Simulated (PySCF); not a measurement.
An unknown is described by computed data only.

Elements present: C, H and Se. Monoisotopic mass: 149.9948 u.

* Rotational structure: rotational constants A, B, C: 7.193, 1.099, 0.996 GHz [PBE0-D3(BJ)/def2-SVP]
* UV, strongest line: among the 10 lowest singlet transitions: S4 at 5.73 eV (216 nm, f = 0.033) [TDDFT B3LYP/def2-SVPD]
* UV, first state: lowest singlet excitation: 3.84 eV (323 nm, f = 0.000) [TDDFT B3LYP/def2-SVPD]
* 13C NMR: chemical shifts (computed TMS as zero) by class: 41.0 (1 C), 30.3 (1 C), 28.4 (2 C), 12.1 (1 C) ppm [GIAO HF/pcSseg-1]
* Triplet: lowest triplet excitation (Tamm–Dancoff): 3.40 eV [TDA B3LYP/def2-SVPD]
* Polarisability: 88.1 au [B3LYP/def2-SVPD]
* Dipole: 2.03 D [B3LYP/def2-SVPD]

The electronic properties come from PySCF, for the isolated species, density fitting. Levels stand in brackets. Isolated species at its PBE0-D3(BJ)/def2-SVP geometry (one conformer only). The calculation is non-relativistic and has no spin–orbit coupling, an omission that weighs most on selenium. NMR classes are plain means over equivalent atoms (diastereotopic ones count apart unless rotation or inversion swaps them), as if these changed places fast.

Q: Which formula fits the mass and the elements?

A: C5H10Se (calculated 149.9948). No other formula that holds each of these elements comes within 0.0003 u with a fitting electron parity and a possible valence count.

Q: Give a SMILES that accounts for the data.

A: Numbering: `[CH3:1][CH2:2][CH:3]1[CH2:4][Se:5][CH2:6]1`. 5 carbons fall into 4 classes; from least to most shielded: four-membered-ring carbon [C3] (41.0 ppm), chain CH2 carbon [C2] (30.3 ppm), ring sp3 carbon bound to selenium [C4/C6] (28.4 ppm, 2 C), methyl carbon [C1] (12.1 ppm). S1 is mainly HOMO→LUMO (weight 0.99); the largest Löwdin shares of the orbital it empties are 0.74 on the selenium bonded to 2 C and 0.09 on each of 2 atoms of one kind (sp3 carbon bound to selenium), of the orbital it fills 0.61 on the selenium bonded to 2 C and 0.12 on each of 2 atoms of one kind (sp3 carbon bound to selenium). The optimised geometry has point group C1 and is an asymmetric top. Structure: `CCC1C[Se]C1`. Computed isomers that give other values at the same levels: `C[C@@H]1CC[Se]C1` (lowest singlet excitation: 4.31 eV (287 nm, f = 0.000)); `C=CC[C@@H](C)[SeH]` (rotational constant A: 3.293 GHz; this holds for the one conformer computed); `CC[Se]C1CC1` (rotational constant A: 3.563 GHz; this holds for the one conformer computed). The assignments are read from this structure; whether some other isomer fits the data as well wasn't checked. NMR values of atoms bound to Se lack the spin–orbit term that these neighbours bring.

The values belong to the conformer `[CH3:1][CH2:2][CH:3]1[CH2:4][Se:5][CH2:6]1`: C1–C2–C3–C4 180°.

Wall time of the runs with 16 atoms in the input: HF/pcSseg-1 NMR shielding, 12 s; TDDFT B3LYP/def2-SVPD (2 runs), 71 to 80 s each; PBE0-D3(BJ)/def2-SVP geometry optimisation (3 runs), 42 s to 1.8 min each. They ran on one thread (processor not recorded). Each time covers all that its run computed.
